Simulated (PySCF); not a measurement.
phosphorus atom (P), quartet.

Here is a job for PySCF.
```python
from pyscf import gto, scf, cc

mol = gto.Mole()
mol.atom = '''
    P     0.00000000    0.00000000    0.00000000
'''
mol.basis = '6-311g**'
mol.spin = 3
mol.verbose = 4
mol.build()

mf = scf.UHF(mol)
mf.kernel()

mycc = cc.CCSD(mf, frozen=5)
mycc.kernel()
et = mycc.ccsd_t()
print('E(CCSD(T)) = %.10f' % (mycc.e_tot + et))
```

Predict the SCF-reference <S^2> from CCSD(T)/6-311G** (PySCF).

3.750

What coupled-cluster correlation energy (without the perturbative part) does CCSD(T)/6-311G** give?

-0.0757 Eh

What total energy does CCSD(T)/6-311G** give?

-340.7841 Eh

Give the MP2 correlation energy at the level CCSD(T)/6-311G**.

-0.0598 Eh

What SCF-reference HOMO energy does CCSD(T)/6-311G** give?

-10.69 eV

These values belong to the state on which the SCF converged, which isn't shown to be the lowest.
